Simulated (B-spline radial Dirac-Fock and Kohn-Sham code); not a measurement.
**Scattering functions of Lr⁵²⁺**

System: lawrencium as Lr⁵²⁺ in the configuration [Kr] 4d10 4f5.

The run's input, task.json:

```json
{"items": [{
  "Z": 103,
  "q": 52,
  "cfg": [[1, 0, 2], [2, 0, 2], [2, 1, 6], [3, 0, 2], [3, 1, 6], [3, 2, 10], [4, 0, 2], [4, 1, 6], [4, 2, 10], [4, 3, 5]],
  "A": 266,
  "rrms": 5.9465,
  "do": ["scatter"],
  "s": [0.0, 0.08, 0.1, 0.12, 0.15, 0.18, 0.22, 0.27, 0.32, 0.39, 0.48, 0.58, 0.71, 0.87, 1.05, 1.28, 1.56, 1.9, 2.31, 2.82, 3.43, 4.18, 5.08],
  "pz": [0, 0.1, 0.2, 0.3, 0.4, 0.5, 0.6, 0.8, 1.0, 1.2, 1.4, 1.6, 1.8, 2.0, 2.5, 3.0, 4.0, 5.0, 7.0, 10.0, 15.0, 20.0, 30.0, 40.0, 60.0, 100.0],
  "hv_scatter": [1000, 8047.8, 10000, 17479.3, 30000, 100000, 200000, 500000]
}]}
```

Launch: `python xray_run.py task.json out`

These are calculated numbers from a B-spline atomic structure program; the model is configuration-average Dirac-Fock orbitals. f₀ is the Fourier transform of the spherical electron density, S the Waller-Hartree incoherent function, and s = sin θ/λ. The electron scattering factor follows from the Mott-Bethe formula f_e = 0.023934 Å⁻¹·(Z − f₀)/s².

| s (Å⁻¹) | f₀ | S | f_e (Å) |
| --- | --- | --- | --- |
| 0 | 51.000 | 0.000 | – |
| 0.08 | 50.894 | 0.080 | 194.861 |
| 0.1 | 50.834 | 0.126 | 124.853 |
| 0.12 | 50.762 | 0.180 | 86.824 |
| 0.15 | 50.628 | 0.281 | 55.709 |
| 0.18 | 50.466 | 0.403 | 38.807 |
| 0.22 | 50.205 | 0.599 | 26.107 |
| 0.27 | 49.810 | 0.895 | 17.463 |
| 0.32 | 49.341 | 1.244 | 12.542 |
| 0.39 | 48.564 | 1.817 | 8.566 |
| 0.48 | 47.378 | 2.680 | 5.778 |
| 0.58 | 45.842 | 3.779 | 4.067 |
| 0.71 | 43.566 | 5.369 | 2.822 |
| 0.87 | 40.460 | 7.473 | 1.978 |
| 1.05 | 36.773 | 9.895 | 1.438 |
| 1.28 | 32.112 | 12.895 | 1.036 |
| 1.56 | 26.999 | 16.257 | 0.747 |
| 1.9 | 22.077 | 19.890 | 0.537 |
| 2.31 | 18.049 | 23.739 | 0.381 |
| 2.82 | 15.059 | 27.820 | 0.265 |
| 3.43 | 12.740 | 31.694 | 0.184 |
| 4.18 | 10.316 | 35.206 | 0.127 |
| 5.08 | 7.869 | 38.260 | 0.088 |

f₀ starts at the number of electrons, 51, and has fallen to half at s ≈ 1.66 Å⁻¹. The sum of ⟨r²⟩ over the electrons is 2.253 bohr². For an ion f_e diverges as s goes to zero, because of the net charge.
